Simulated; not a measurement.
Coupled-cluster diagnostics for Ga(NMe3)H3 (C3H12GaN).

Geometry of the singlet (PBE-D4/def2-SVP):

```xyz
17

C    -0.1690    0.7309    1.3411
C     0.1488    1.1287   -1.0321
C    -1.3873   -0.5960   -0.2857
Ga    1.4926   -1.3400   -0.0246
N    -0.1266    0.1136    0.0021
H    -0.9865    1.4845    1.4099
H     0.7996    1.2235    1.5495
H    -0.3324   -0.0546    2.1031
H     1.1193    1.6160   -0.8199
H     0.2138    0.6372   -2.0212
H    -0.6523    1.9023   -1.0584
H    -1.3152   -1.0871   -1.2747
H    -1.5528   -1.3767    0.4806
H    -2.2519    0.1065   -0.2871
H     0.9567   -2.3083    1.1226
H     2.6956   -0.3568    0.3313
H     1.3475   -1.8238   -1.5364
```

Correlated methods freeze 13 core orbitals; core or outer-core shells of Ga are correlated, in sets that lack core-valence functions. Another isomer (singlet) lies 1.42 eV lower at PBE0-D4/def2-TZVP; other spin states weren't run for this one.

(1) Estimate the CCSD(T) correlation energy, the shares of MP2 and (T), T1 and the reference's ⟨S²⟩ for: charge 0, singlet, own geometry in def2-SVP; and the rough time on 4 threads of Arm Neoverse V2 on a shared host.

Results:

(1) 
| state | basis | correlation (eV) | MP2 share (%) | (T) share (%) | T1 | ⟨S²⟩ (pure) | wall time |
| --- | --- | --- | --- | --- | --- | --- | --- |
| charge 0, singlet, own geometry | def2-SVP | -25.642 | 90.5 | 2.9 | 0.010 | 0.00 (0.00) | 27 s |
Customary marks for T1 are 0.02 (closed shells), 0.045 (open shells) and about 0.05 (3d metals). T1 stays under 0.02 throughout.
